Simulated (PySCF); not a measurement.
# How neighbours change a Si atom

Gas-phase molecules, one conformer each, optimised by PBE0-D3(BJ)/def2-SVP. No frequency run checks that these structures are minima. Shifts by GIAO PBE0/pcSseg-1 against computed TMS. Core levels by delta-SCF with SCAN, pcX-2 on the ionised atom and pcseg-1 elsewhere, spin-free X2C (2p3/2 is the spin-free 2p value less a third of a first-order spin-orbit splitting); from the vacuum level. Excitations by CAM-B3LYP/def2-SVPD.

Problem. Order these by the core level of Si (eV), lowest first.
A. C[Si](C)(O)N[SiH3] (Si bonded to 2 C + 1 N + 1 O)
B. C[Si](C)(C)O (Si bonded to 3 C + 1 O)
C. O[Si](N[SiH3])(N[SiH3])N[SiH3] (Si bonded to 3 N + 1 O)
D. C[Si](O)(N[SiH3])N[SiH3] (Si bonded to 1 C + 2 N + 1 O)

Solution. B (106.5), A (106.81), D (107.17), C (107.49).

Problem. Give the other values.

Solution. 
```tsv
structure (SMILES)	Si bonded to	shift of Si (ppm)	core level of Si (eV)	lowest singlet (eV)
C[Si](C)(C)O	3 C + 1 O	21.5	106.50	7.21
O[Si](N[SiH3])(N[SiH3])N[SiH3]	3 N + 1 O	-42.2	107.49	6.51
C[Si](O)(N[SiH3])N[SiH3]	1 C + 2 N + 1 O	-18.1	107.17	6.56
C[Si](C)(O)N[SiH3]	2 C + 1 N + 1 O	5.6	106.81	6.39
```

Run times: 12 timed runs behind this (inputs of 15 to 21 atoms) needed 12 s to 6.5 min of wall time each (median 59 s), on one thread of various AMD EPYC, Arm Neoverse and Intel Xeon processors. The hosts were shared, so the times are rough.
